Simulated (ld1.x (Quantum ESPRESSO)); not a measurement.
PBE ultrasoft dataset for Be, scalar-relativistic all-electron reference.

```
Element                 : Be (Z = 4)
Generator               : ld1.x (Quantum ESPRESSO) 7.5
Type                    : ultrasoft
Functional              : PBE
Relativity              : scalar-relativistic
Frozen core             : none
Valence charge          : 4
Reference configuration : 1s2 2s2 2p0
Partial waves           : 1s (bound): rcut 0.65, rcutus 0.80 bohr; 2s (bound): rcut 0.65, rcutus 0.80 bohr; 2p (bound, empty): rcut 3.35, rcutus 4.65 bohr; 2p channel at 1.25 Ry: rcut 3.35, rcutus 4.65 bohr; 3d channel at 0.5 Ry: rcut 4.05, rcutus 4.40 bohr
Local potential         : all-electron potential smoothed inside 3.00 bohr (lloc = -1)
Core correction         : none
Augmentation charge     : PSQ, radius 0.75 bohr
```

All-electron outer shells of the reference configuration (PBE, scalar-relativistic, ld1.x):

```tsv
shell	level (eV)	outermost node (bohr)	outermost maximum (bohr)
1s	-106.21	–	0.27
2s	-5.61	0.59	2.04
2p	-2.02	–	2.28
```

Problem. Does the generator finish with these settings?

Solution. No. ld1.x (Quantum ESPRESSO) 7.5 stopped with "run_pseudo: Errors in PS-KS equation": the pseudo-atom solver did not find the valence states with the expected number of nodes, which is the usual sign of a ghost state. Before that it printed "Warning: n=1, l=0 expected 0 nodes, found 1".

The calculation behind this lasted 0.35 s of wall time on one thread (processor not recorded).
